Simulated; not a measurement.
Reaction (redistribution): `O[SiH](Br)O[SiH3]` + `C=N[Si](O)(F)Cl` → `C=N[SiH](O)Br` + `O[Si](F)(Cl)O[SiH3]`

Isolated molecules relaxed with PBE0-D4/def2-TZVP; ΔE leaves out vibrations. CCSD(T)/CBS adds triple-zeta CCSD(T) − MP2 to the extrapolated MP2 energy (def2 sets, frozen cores). Functionals use def2-TZVPP. B3LYP here is the variant with VWN-RPA as its local correlation; programs differ in this. For Br outer-core shells are correlated without core-valence functions, which leaves a few kJ/mol of doubt a bond. Scalar relativity is left out up to krypton. One conformer a species, not always the lowest.

`O[SiH](Br)O[SiH3]`:

```xyz
10

O    -1.382   -1.045   -1.771
Si   -0.026   -1.021   -0.879
Br    1.580    0.069   -1.973
O    -0.232   -0.282    0.543
Si    0.248    0.959    1.510
H    -1.702   -0.230   -2.160
H     0.377   -2.419   -0.682
H    -0.100    2.256    0.876
H     1.712    0.893    1.740
H    -0.475    0.820    2.796
```

`C=N[Si](O)(F)Cl`:

Z-matrix (Å, degrees):
```
Si
N 1 1.713
F 1 1.584 2 113.3
O 1 1.616 2 110.8 3 118.3
Cl 1 2.031 2 107.3 3 -118.8
C 2 1.258 1 126.9 3 7.1
H 4 0.958 1 118.0 2 51.0
H 6 1.099 2 124.2 1 0.8
H 6 1.096 2 120.0 1 -179.2
```

`C=N[SiH](O)Br`:

Z-matrix (Å, degrees):
```
Si
N 1 1.729
Br 1 2.217 2 105.5
O 1 1.626 2 109.7 3 120.4
H 1 1.478 2 115.0 3 -119.6
C 2 1.258 1 124.8 3 109.7
H 4 0.959 1 117.7 2 -51.0
H 6 1.096 2 120.2 1 179.2
H 6 1.101 2 124.3 1 -0.9
```

`O[Si](F)(Cl)O[SiH3]`:

Z-matrix (Å, degrees):
```
Si
F 1 1.582
Cl 1 2.021 2 107.7
O 1 1.614 2 110.5 3 -117.0
O 1 1.605 2 107.8 3 120.5
H 4 0.959 1 118.6 2 -72.8
Si 5 1.646 1 147.8 2 -86.4
H 7 1.483 5 109.6 1 72.3
H 7 1.482 5 107.3 1 -168.2
H 7 1.483 5 109.6 1 -48.4
```

```tsv
level	ΔE (kJ/mol)	difference from CCSD(T)/CBS
PBE-D4	3.8	1.2
r2SCAN-D4	3.6	1.0
PBE0-D4	2.9	0.3
B3LYP-D4	3.3	0.7
ωB97X-V	3.4	0.8
ωB97M-V	3.5	0.9
B2PLYP	2.3	-0.3
PBE	3.4	0.8
r2SCAN	3.5	0.9
PBE0	2.5	-0.1
B3LYP	2.4	-0.2
HF/def2-TZVPP	0.9	-1.7
MP2/def2-TZVPP	1.9	-0.7
SCS-MP2/def2-TZVPP	1.9	-0.7
CCSD/def2-TZVPP	1.5	-1.1
CCSD(T)/def2-TZVPP	1.9	-0.7
HF/def2-QZVPP	0.6	-2.0
MP2/def2-QZVPP	2.2	-0.4
SCS-MP2/def2-QZVPP	2.1	-0.5
HF/CBS(def2)	0.6	-2.0
MP2/CBS(def2)	2.7	0.1
CCSD/CBS(def2)	2.3	-0.3
CCSD(T)/CBS	2.6	0
```

Largest T1 diagnostic among the species: 0.012.

CCSD(T)/CBS has its own doubt, a few kJ/mol and more with outer-core shells, so smaller differences from it don't rank the levels.

Wall times of runs on species here (9 to 10 atoms): PBE-D4/def2-TZVPP single point (4 runs), 1.8 to 2.6 s each on 2 to 4 threads, plus one NVIDIA H100 GPU for one of the runs; B3LYP-D4/def2-TZVPP single point (4 runs), 1.9 to 5.5 s each on 2 to 4 threads, plus one NVIDIA H100 GPU for one of the runs; MP2/def2-QZVPP single point (4 runs), 2.7 to 24 s each on 2 to 4 threads, plus one NVIDIA H100 GPU for one of the runs; CCSD(T)/def2-TZVPP single point (4 runs), 3.1 s to 3.7 min each on 2 to 4 threads, plus one NVIDIA H100 GPU for one of the runs. They ran on various AMD EPYC and Arm Neoverse processors. The hosts and some GPUs were shared, so the times are rough. The program was a development build.
